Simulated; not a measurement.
All-electron atom: Np XXX in [Kr] 4d10 4f14 5s2 5p2 (the NIST ground configuration).

Method: scalar-relativistic Kohn-Sham, r2SCAN, spin-polarised, spherical densities, finite nucleus; open shells are filled with parallel spins first (spin-orbit coupling, left out, can overturn this in heavy ions); meta-GGA in the generalised Kohn-Sham scheme; Fermi nuclear charge, rms radius 5.7436 fm; computed with a radial shooting solver on a logarithmic mesh with Libxc functionals.

Energy parts (eV):
| part | energy |
|---|---|
| total | -772511.72 |
| kinetic | 913078.47 |
| electron-nucleus | -1906333.87 |
| Hartree | 232989.14 |
| exchange-correlation | -12245.46 |

Orbitals (lengths in bohr, moments of r in powers of bohr; r(max) is where P^2 peaks):
| orbital | occ. | eigenvalue (eV) | <r^4> | r(max) |
|---|---|---|---|---|
| 1s up | 1 | -119982.7 | 1.852e-07 | 0.007970 |
| 1s down | 1 | -119981.6 | 1.852e-07 | 0.007970 |
| 2s up | 1 | -23225.38 | 0.00002518 | 0.04749 |
| 2s down | 1 | -23225.12 | 0.00002518 | 0.04749 |
| 2p up | 3 | -19373.17 | 0.00002315 | 0.04069 |
| 2p down | 3 | -19372.52 | 0.00002315 | 0.04070 |
| 3s up | 1 | -6489.509 | 0.0008818 | 0.1343 |
| 3s down | 1 | -6489.129 | 0.0008817 | 0.1344 |
| 3p up | 3 | -5418.089 | 0.001059 | 0.1373 |
| 3p down | 3 | -5417.601 | 0.001059 | 0.1373 |
| 3d up | 5 | -4501.880 | 0.0008178 | 0.1124 |
| 3d down | 5 | -4501.334 | 0.0008177 | 0.1124 |
| 4s up | 1 | -2239.850 | 0.01725 | 0.2983 |
| 4s down | 1 | -2238.812 | 0.01723 | 0.2984 |
| 4p up | 3 | -1885.576 | 0.02360 | 0.3185 |
| 4p down | 3 | -1884.578 | 0.02351 | 0.3186 |
| 4d up | 5 | -1533.052 | 0.02858 | 0.3206 |
| 4d down | 5 | -1531.879 | 0.02836 | 0.3207 |
| 4f up | 7 | -1164.038 | 0.02908 | 0.2766 |
| 4f down | 7 | -1162.748 | 0.02872 | 0.2766 |
| 5s up | 1 | -1034.186 | 0.2277 | 0.5971 |
| 5s down | 1 | -1025.748 | 0.2254 | 0.5954 |
| 5p up | 2 | -906.4442 | 0.3152 | 0.6487 |
| 5p down | 0 | -897.6655 | 0.3153 | 0.6478 |

The highest occupied level is 5p up at -906.44 eV. For comparison, the ionisation energy in NIST's Atomic Spectra Database is 980 eV (theoretical). In exact Kohn-Sham theory the highest level is minus the ionisation energy; the functional's error, spin-orbit coupling or QED terms that a run lacks, the filling of open shells and the uncertainty of a tabulated value can all part the two. The electron density at the nucleus is 7.466e+06 e/bohr^3 (large components only). The spin density at the nucleus is -102.9 e/bohr^3 (1s -37.5, 2s 17.7, 3s 27.5, 4s 29.5, 5s -140.1). Summed over all electrons, <r^2> = 6.417 bohr^2, which gives a Langevin (diamagnetic) susceptibility term of -5.08 x 10^-6 cm^3/mol. Spin moment in Bohr magnetons: 2. The density falls to 0.001 e/bohr^3 at r = 1.41 bohr.

Run time: the calculation behind this took 0.25 s on one thread (processor not recorded).
